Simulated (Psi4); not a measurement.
Input for Psi4:
```
memory 2 GB

molecule mol {
-1 1
C     0.317138    0.547825   -0.195408
C    -0.035997   -0.708691    0.061981
O     0.812366    1.629497    0.083593
O    -1.139686   -1.345816    0.023272
H     0.931714   -1.304253   -0.054351
}

set {
  basis sto-3g
  reference rhf
  freeze_core true
  mp2_type conv
  scf_type pk
  puream true
  d_convergence 1e-8
}

energy('mp2')
print_variables()
```

Task: What is the computed total energy (MP2/STO-3G (Psi4 1.11))?

Result: -222.984704 Ha

Task: Predict the MP2 correlation energy from MP2/STO-3G.

Result: -0.2164 Eh

Task: Estimate the nuclear repulsion energy that MP2/STO-3G returns for this input.

Result: 93.2290 Eh

Task: Predict the number of basis functions from MP2/STO-3G.

Result: 21

A gas-phase anion may not be bound at this level; its values then depend on the basis.
